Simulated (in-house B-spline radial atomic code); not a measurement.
Radial electron density of Np IV (Np3+), [Rn] 5f4. Computed with a B-spline radial code for spherical atoms: Dirac-Hartree-Fock, average of configuration, Fermi nucleus of rms radius 5.74355 fm.

Columns: r (bohr), 4πr²n(r) (electrons per bohr), bar.

```
0.000268    3.787 #
0.000333    5.242 #
0.000415    7.231 ##
0.000516    9.871 ##
0.000643    13.42 ###
  0.0008    18.06 ####
0.000996    24.13 ######
 0.00124     31.9 ########
 0.00154    41.57 ##########
 0.00192    53.63 #############
 0.00239    67.84 #################
 0.00298    84.12 ####################
  0.0037    101.2 #########################
 0.00461    118.2 #############################
 0.00574    132.7 ################################
 0.00715    142.3 ###################################
  0.0089      145 ###################################
  0.0111    140.8 ##################################
  0.0138    132.6 ################################
  0.0172      127 ###############################
  0.0214    131.2 ################################
  0.0266    147.9 ####################################
  0.0331    169.6 #########################################
  0.0412    180.6 ############################################
  0.0513    170.5 ##########################################
  0.0638    150.8 #####################################
  0.0794    147.6 ####################################
  0.0989    166.9 #########################################
   0.123    174.3 ##########################################
   0.153    144.1 ###################################
   0.191    110.8 ###########################
   0.237    115.9 ############################
   0.296    127.2 ###############################
   0.368    99.73 ########################
   0.458    59.19 ##############
    0.57    42.51 ##########
    0.71    38.05 #########
   0.883    28.18 #######
     1.1    17.94 ####
    1.37    12.33 ###
     1.7    8.283 ##
    2.12    4.213 #
    2.64    1.455 
    3.29   0.3145 
    4.09  0.04076 
    5.09 0.002871 
    6.34 0.0001024
```

On this grid the curve has 4 maxima, near 0.0089, 0.0412, 0.123, 0.296 bohr.

The 6p1/2 radial function P(r) = rR(r), positive near the nucleus, with its small component Q(r) (sign convention: Q ≈ (P' + κP/r)/2c):

```tsv
r (bohr)	P	Q
0.000215	0.002695	0.007518
0.000333	0.004141	0.01041
0.000516	0.006159	0.01426
0.0008	0.009108	0.01935
0.00124	0.01358	0.02591
0.00192	0.02059	0.03403
0.00298	0.0319	0.04349
0.00461	0.04997	0.05301
0.00715	0.07823	0.06
0.0111	0.118	0.0595
0.0172	0.1603	0.04537
0.0266	0.1721	0.01519
0.0412	0.09098	-0.02067
0.0638	-0.1076	-0.03417
0.0989	-0.2421	-0.006986
0.153	0.004642	0.02348
0.237	0.3413	0.006963
0.368	-0.06121	-0.01688
0.57	-0.5079	-0.001518
0.883	0.2229	0.01098
1.37	0.9354	0.003399
2.12	0.6139	-0.001248
3.29	0.1339	-0.0005757
5.09	0.007279	-4.037e-05
```

Cost: a run of the calculation behind this took 1.3 s (wall time) on one thread (processor not recorded).
